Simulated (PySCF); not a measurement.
All of these have the formula C7H12O. Level of theory: TDDFT PBE0/def2-SVPD, vertical, gas phase, core orbitals frozen in the response in PySCF 2.14.0, density-fitted response routines. Geometries: GFN2-xTB; one conformer of each isolated species. Triplets are in the Tamm–Dancoff approximation. 'Strongest' means the level of largest summed f among the lowest 6 singlets; it needn't be the same kind of state in each.

Task: Rank by computed lowest singlet excitation energy, lowest first.
A. `C=C[C@@H]1CCO[C@@H]1C`
B. `C1[C@@H](CCCC1=O)C`
C. `CC[C@@]12C[C@@H]1[C@@H]2OC`
D. `O1CC=C(C(C)C)C1`

Result: B (4.31 eV), D (6.13 eV), A (6.39 eV), C (6.80 eV).

| SMILES | S1 (eV) | f (S1) | T1 (eV) | first f ≥ 0.01 (nm) | HOMO (eV) | f (strongest) | S1 mainly |
| --- | --- | --- | --- | --- | --- | --- | --- |
| C[C@@H]1CCCC(=O)C1 | 4.31 | 0.000 | 3.71 | 184 | -7.00 | 0.02 | H→L (96%) |
| CC(C)C1=CCOC1 | 6.13 | 0.115 | 4.32 | 202 | -6.60 | 0.12 | H→L (88%) |
| C=C[C@@H]1CCO[C@@H]1C | 6.39 | 0.051 | 4.45 | 194 | -7.08 | 0.30 | H→L (89%) |
| CC[C@@]12C[C@@H]1[C@@H]2OC | 6.80 | 0.015 | 6.68 | 182 | -7.08 | 0.05 | H→L (95%) |

H and L stand for HOMO and LUMO.

- `C[C@@H]1CCCC(=O)C1`: S1 has the pattern of n→π* at C=O.
- `CC(C)C1=CCOC1`: Löwdin shares by element: HOMO carbon 43% or more, oxygen 21% (atoms not listed hold the other 36%); LUMO carbon 68% or more, hydrogen 7% or more (atoms not listed hold the other 25%).
- `C=C[C@@H]1CCO[C@@H]1C`: Löwdin shares by element: HOMO oxygen 40%, carbon 28% or more (atoms not listed hold the other 32%); LUMO carbon 67% or more, hydrogen 12% or more (atoms not listed hold the other 21%).
- `CC[C@@]12C[C@@H]1[C@@H]2OC`: Löwdin shares by element: HOMO carbon 49% or more, oxygen 23% (atoms not listed hold the other 28%); LUMO carbon 37% or more, hydrogen 6% or more (atoms not listed hold the other 57%).

Without π bonds the low states may be Rydberg-like; a valence basis with one diffuse set may place them up to an eV too high.

Run times: 4 timed runs behind this (TDDFT PBE0/def2-SVPD; inputs of 20 atoms) needed 54 s to 1.9 min of wall time each, on one thread of various Arm Neoverse processors. The hosts were shared, so the times are rough.
